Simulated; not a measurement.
Reactions of Cl3Sb, SMILES `[Cl][Sb]([Cl])[Cl]`.

Program: an electronic-structure code. Geometries: PBE0-D4/def2-TZVP. ΔE: electronic, gas phase. CCSD(T)/CBS adds triple-zeta CCSD(T) − MP2 to the extrapolated MP2 energy (def2 sets, frozen cores). This one scheme is used for every species, atoms too. Functionals use def2-TZVPP. No spin–orbit coupling; open shells (•) take unrestricted orbitals. Spin–orbit coupling would lower the free atoms: a little for Cl. def2 core potentials past Kr. For Sb outer-core shells are correlated without core-valence functions, so the limit isn't a true one: a few kJ/mol of doubt a bond, and 10 to 20 or more in all where bonds break to atoms. Each species was taken in one conformer, which may not be the lowest.

| reaction | CCSD(T)/CBS(def2) (eV) |
| --- | --- |
| `[Cl][Sb]([Cl])[Cl]` → Cl• + `[Cl][Sb][Cl]`• | 3.55 |
| `[Cl][Sb]([Cl])[Cl]` + CH₃OH → `C[O][Sb]([Cl])[Cl]` + HCl | 0.31 |
| `[Cl][Sb]([Cl])[Cl]` + SiH₄ → `[SiH3][Sb]([Cl])[Cl]` + HCl | 0.59 |
| `[Cl][Sb]([Cl])[Cl]` + H–F → `[F][Sb]([Cl])[Cl]` + HCl | 0.21 |
| `[Cl][Sb]([Cl])[Cl]` → 3 Cl• + Sb• | ? |

Question: Fill in the missing values. (Best estimate.)

Answer: Computed: `[Cl][Sb]([Cl])[Cl]` → 3 Cl• + Sb•: +10.08 eV.

Largest T1 diagnostic: 0.014, for `[Cl][Sb][Cl]`•.

Wall times of runs on species here (2 to 8 atoms): PBE0-D4/def2-TZVPP single point (9 runs), 0.15 to 7.5 s each; PBE0-D4/def2-TZVP vibrational analysis (9 runs), 1.2 s to 7 min each. They ran on 2 to 4 threads of Arm Neoverse V1 (where recorded). Some hosts were shared with other jobs. The program was a development build.
